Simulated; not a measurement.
Q: Isoelectronic series with 15 electrons, all held in the configuration [Ne] 3s2 3p3, which need not be the ground one along the series. Calculated with a radial shooting solver on a logarithmic mesh with Libxc functionals: Dirac Kohn-Sham, PBE, spin-unpolarised, spherical densities, point nucleus; open shells are shared between the two j in proportion to 2j + 1. Total energies (hartree) and orbital eigenvalues (eV):

ion    E (hartree)      3p3/2      3p1/2      3s1/2
P       -341.90278    -5.4887    -5.5422   -13.9687
Ca5+    -672.07878   -95.9751   -96.4783  -116.6764
Mn10+  -1119.19872  -265.9804  -267.8369  -299.8926
Zn15+  -1684.71798  -512.9423  -517.8018  -561.8922
Br20+  -2370.76183  -836.6020  -847.1124  -903.5049
Zr25+  -3180.02933  -1237.178  -1257.267  -1326.313
Rh30+  -4115.83056  -1715.106  -1750.304  -1832.440
Sn35+  -5182.16169  -2270.975  -2328.786  -2424.543
Cs40+   -6383.8095  -2905.499  -2995.845  -3105.859
Nd45+   -7726.4899  -3619.514  -3755.262  -3880.293
Tb50+   -9217.0299  -4413.975  -4611.585  -4752.534
Yb55+  -10863.6103  -5289.956  -5570.278  -5728.218
Re60+  -12676.0919  -6248.648  -6637.934  -6814.147
Hg65+  -14666.4632  -7291.368  -7822.558  -8018.583
At70+  -16849.4685  -8419.550  -9133.965  -9351.669
Th75+  -19243.5145  -9634.750  -10584.35  -10826.02
Am80+  -21872.0188  -10938.64  -12189.12  -12457.61
Fm85+  -24765.5033  -12332.99  -13968.17  -14267.11
Ds95+  -31527.9614  -15400.52  -18165.06  -18540.73

Estimate the row of Db90+.

A: E (hartree) -27965.0008; 3p3/2 -13819.66; 3p1/2 -15947.97; 3s1/2 -16282.08.

Timing: 20 timed runs behind this took 0.06 to 3.8 s of wall time each (median 0.06 s), on one thread of Intel Xeon Platinum 8375C. The hosts were shared with other jobs.
